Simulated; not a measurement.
Dispersion coefficients C6 (hartree bohr^6) between ground-configuration atoms and ions, from the Casimir-Polder integral (3/pi) of alpha_A(iw) alpha_B(iw). All-electron calculation, scalar-relativistic Kohn-Sham, PBE, spin-polarised, spherical densities, finite nucleus; open shells are filled with parallel spins first (spin-orbit coupling, left out, can overturn this in heavy ions); Fermi nuclear charge, rms radius of each element as measured or else 0.836 A^(1/3) + 0.57 fm. Program: a radial shooting solver on a logarithmic mesh with Libxc functionals. Response by self-consistent Sternheimer equations with the Hartree and adiabatic LDA kernel, the relativistic mass of each level held fixed and spin-orbit coupling left out. For heavy and open-shell atoms this level of theory can miss by tens of per cent.

C6       Al   Pd3+     No     Rf    Hs+     Hf    Lr+
Al    584.2
Pd3+  73.96  20.52
No    923.4  123.3   1471
Rf    867.9  122.3   1382   1309
Hs+   374.2  73.21  599.8  581.9  304.9
Hf    858.0  115.8   1363   1284  563.9   1266
Lr+   519.8  83.82  828.2  789.6  377.4  773.4  493.6

Static polarisabilities (bohr^3): Al ([Ne] 3s2 3p1) 66.70, Pd3+ ([Kr] 4d7) 4.493, No ([Rn] 5f14 7s2) 109.2, Rf ([Rn] 5f14 6d2 7s2) 109.3, Hs+ ([Rn] 5f14 6d5 7s2) 28.38, Hf ([Xe] 4f14 5d2 6s2) 99.03, Lr+ ([Rn] 5f14 7s2) 48.05. The combination rule 2 Ca Cb / ((alpha_b/alpha_a) Ca + (alpha_a/alpha_b) Cb) gives 1283 for Rf-Hf, against 1284 from the integral.

Run times: 7 timed runs behind this took 0.88 to 3 s of wall time each (median 2.1 s), on one thread (processor not recorded).
